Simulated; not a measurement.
Values are calculated unless marked as measured or tabulated.
Question: Species: the americium ion Am+. Configuration: [Rn] 5f7 7s1. Code: a radial shooting solver on a logarithmic mesh with Libxc functionals. Model: Dirac Kohn-Sham, BLYP, spin-unpolarised, spherical densities, point nucleus; open shells fill j = l - 1/2 first. Some entries of the table are withheld. Estimate them.

orbital  occ.  eigenvalue (Ry)  <r^2> (bohr^2)  <r> (bohr)
1s1/2       2        -9213.211       0.0002382     0.01299
2s1/2       2        -1742.018        0.003491     0.05371
2p1/2       2              (1)        0.002390     0.04332
2p3/2       4              (2)        0.003552     0.05398
3s1/2       2        -444.4250         0.02262      0.1401
3p1/2       2        -416.7607         0.02027      0.1314
3p3/2       4        -339.8978         0.02635      0.1505
3d3/2       4        -296.8825         0.01969      0.1295
3d5/2       6        -281.5909         0.02130      0.1351
4s1/2       2              (3)          0.1042      0.3036
4p1/2       2        -102.9884          0.1036      0.3015
4p3/2       4        -82.62312          0.1304      0.3388
4d3/2       4              (4)             (5)         (6)
4d5/2       6              (7)             (8)         (9)
4f5/2       6        -33.17044          0.1282      0.3314
4f7/2       8        -32.17961          0.1322      0.3367
5s1/2       2        -26.23181          0.4389      0.6264
5p1/2       2        -21.24448          0.4738      0.6494
5p3/2       4        -16.23419          0.5973      0.7294
5d3/2       4         -8.97881          0.7450      0.8097
5d5/2       6         -8.23496          0.7979      0.8379
6s1/2       2         -4.14937           2.161       1.390
6p1/2       2         -2.71237           2.743       1.560
6p3/2       4         -1.93639           3.763       1.825
7s1/2       1         -0.66580           15.56       3.725
5f5/2       6         -0.64842           2.274       1.338
5f7/2       1         -0.56447           2.510       1.397
6d3/2       0         -0.51390           10.61       2.999
6d5/2       0         -0.47450           11.93       3.180
7p1/2       0         -0.42768           24.05       4.622
7p3/2       0         -0.35752           31.41       5.290

Answer: 
(1) 2p1/2 eigenvalue (Ry): -1680.902
(2) 2p3/2 eigenvalue (Ry): -1350.149
(3) 4s1/2 eigenvalue (Ry): -115.5467
(4) 4d3/2 eigenvalue (Ry): -62.87204
(5) 4d3/2 <r^2> (bohr^2): 0.1287
(6) 4d3/2 <r> (bohr): 0.3342
(7) 4d5/2 eigenvalue (Ry): -59.17146
(8) 4d5/2 <r^2> (bohr^2): 0.1370
(9) 4d5/2 <r> (bohr): 0.3452

Run time: the run behind this took 0.23 s on one thread (processor not recorded).
